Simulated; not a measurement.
Ideal-gas functions of CH₂AlFO (`O=[CH][AlH][F]`) at 298.15 K and 1 bar, from a frequency run at PBE0-D4/def2-TZVP.

Molar mass 76.01 g/mol, point group Cs (symmetry number 1), electronic degeneracy 1, moments of inertia 19.509, 177.204, 196.713 u Å². Harmonic wavenumbers (cm⁻¹, unscaled): 44, 130, 270, 431, 627, 649, 802, 844, 1379, 1735, 1984, 2819.

Use S(trans) = R[1.5 ln M + 2.5 ln T − 1.1517]; rotational temperatures θ = 24.2544 K / I; S(rot) = R[ln(√π/σ · √(T³/θAθBθC)) + 1.5]; for each mode x = 1.438777 ν̃/T, S = R[x/(eˣ − 1) − ln(1 − e⁻ˣ)] and H = RT x/(eˣ − 1); 1 cm⁻¹ = 0.0119627 kJ/mol; R = 8.31446 J/(mol·K).

Task: By hand: the entropy, in J/(mol·K).

Result: Translation 162.9. Rotation: θ = 1.2432, 0.1369, 0.1233 K, giving 104.4. Vibration, mode by mode: 21.21, 12.33, 6.68, 3.58, 1.70, 1.56, 0.86, 0.73, 0.08, 0.02, 0.01, 0.00, in all 48.7. Electronic 0.0. Sum 316.0 J/(mol·K).

Task: By hand: H − E and G − E in kJ/mol, counted from the electronic energy.

Result: Zero-point energy ½ × 11714 × 0.0119627 = 70.1; thermal vibration 7.1; translation, rotation and pV give 4 RT = 9.9. H − E = 87.1 kJ/mol, and G − E = 87.1 − 298.15 × 316.0/1000 = -7.1 kJ/mol.

Vibration gives 15 % of the entropy, 33.5 J/(mol·K) of it from the modes under 150 cm⁻¹: soft modes count most, and the harmonic formula is weakest for them. The sum counts one conformer and one mirror image; others add a mixing term.

Wall-clock times of runs on this molecule (6 atoms): PBE0-D4/def2-TZVP relaxation, 37 s; PBE0-D4/def2-TZVP vibrational analysis, 56 s. They ran on 2 threads of Arm Neoverse V1. The hosts were shared, so the times are rough. The program was a development build.
